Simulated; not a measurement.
Species: Pu77+. Configuration: [Ne] 3s2 3p5 (the NIST ground configuration).

Calculated with a radial shooting solver on a logarithmic mesh with Libxc functionals: non-relativistic Kohn-Sham, TPSS, spin-polarised, spherical densities, point nucleus; open shells are filled with parallel spins first (spin-orbit coupling, left out, can overturn this in heavy ions); meta-GGA in the generalised Kohn-Sham scheme; relativity is left out, which matters for an element this heavy.

Energy parts (eV):
part                       energy
total                  -533344.95
kinetic                 533322.70
electron-nucleus      -1106377.49
Hartree                  45207.79
exchange-correlation     -5497.95

Orbitals (lengths in bohr, moments of r in powers of bohr; <r^-3> diverges for s and p1/2; r(max) is where P^2 peaks):
orbital  occ.  eigenvalue (eV)      <r^2>   r(max)  <1/r>  <r^-3>
1s up       1        -111869.7  0.0003453  0.01068  93.47       -
1s down     1        -111865.1  0.0003453  0.01068  93.47       -
2s up       1        -24818.03   0.005176  0.05744  22.43       -
2s down     1        -24815.84   0.005175  0.05744  22.43       -
2p up       3        -24307.94   0.003793  0.04443  22.41   30640
2p down     3        -24303.68   0.003793  0.04444  22.41   30630
3s up       1        -10251.11    0.02757   0.1490  9.506       -
3s down     1        -10238.43    0.02760   0.1490  9.499       -
3p up       3        -10047.48    0.02473   0.1388  9.457    8150
3p down     2        -10034.40    0.02475   0.1389  9.454    8145

The highest occupied level is 3p down at -10034.4 eV. The spin density at the nucleus is 9.39 e/bohr^3 (1s -6.17, 2s 2.31, 3s 13.25). Virial ratio -V/T = 2.00004.

The calculation behind this needed 0.07 s (wall time) on one thread (processor not recorded).
